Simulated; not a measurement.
The zinc ion Zn+, configuration [Ar] 3d10 4s1.

All-electron calculation, scalar-relativistic Kohn-Sham, exchange-only PBE, spin-polarised, spherical densities, point nucleus; open shells are filled with parallel spins first. Program: a radial shooting solver on a logarithmic mesh with Libxc functionals.

Energy parts (hartree):
total: -1794.29418
kinetic: 1824.13246
electron-nucleus: -4316.10918
Hartree: 767.58535
exchange: -69.90280

Orbitals (lengths in bohr, moments of r in powers of bohr; <r^-3> diverges for s and p1/2; r(90%) holds 90 % of the orbital's charge):
orbital  occ.  eigenvalue (hartree)      <r>  r(90%)  <r^-3>
1s up       1             -350.4248  0.05031  0.0899       -
1s down     1             -350.4232  0.05031  0.0899       -
2s up       1             -42.88188   0.2262   0.350       -
2s down     1             -42.88267   0.2262   0.350       -
2p up       3             -37.21634   0.1983   0.324   795.0
2p down     3             -37.21660   0.1983   0.324   794.9
3s up       1              -5.05877   0.6815    1.02       -
3s down     1              -5.05865   0.6811    1.02       -
3p up       3              -3.37729   0.7142    1.10   102.7
3p down     3              -3.37616   0.7131    1.10   102.9
3d up       5              -0.68974   0.9100    1.61   9.412
3d down     5              -0.68107   0.8931    1.57   9.587
4s up       1              -0.51479    2.425    3.66       -
4s down     0              -0.46450    2.432    3.69       -
4p up       0              -0.29058    3.188    4.90   4.009
4p down     0              -0.24253    3.256    5.03   3.852

The highest occupied level is 4s up at -14.008 eV. For comparison, the ionisation energy in NIST's Atomic Spectra Database is 17.964 eV (measured). In exact Kohn-Sham theory the highest level is minus the ionisation energy, but local and semilocal functionals leave it too shallow, through self-interaction and a potential that decays too fast; potentials with the right tail come closer.

Run time: the run behind this took 0.15 s of wall time on one thread (processor not recorded).
